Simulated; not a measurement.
Results of a calculation; reference values are marked as such.
Task: Coulomb parameter of the 5d shell of the rhenium ion Re+ in the model configuration [Xe] 4f14 5d4 6s1 6p1, as a second difference U = [E(n + 0.25) + E(n - 0.25) - 2 E(n)] / (0.25)^2 with all orbitals relaxed. "Bare": the charge of the atom changes with n. "Screened": the 6p shell takes up the change at fixed total charge, which measures U(5d,5d) + U(6p,6p) - 2 U(5d,6p). Code: a radial shooting solver on a logarithmic mesh with Libxc functionals. Model: scalar-relativistic Kohn-Sham, BLYP, spin-unpolarised, spherical densities, finite nucleus; Fermi nuclear charge, rms radius 5.3698 fm. Estimate both.

Result: U(bare) = 10.216 eV, U(screened by 6p) = 2.077 eV, against the Slater integral F0(5d,5d) = 13.958 eV with frozen orbitals.

Timing: 5 timed runs behind this took 0.16 to 0.17 s of wall time each (median 0.16 s), on one thread (processor not recorded).
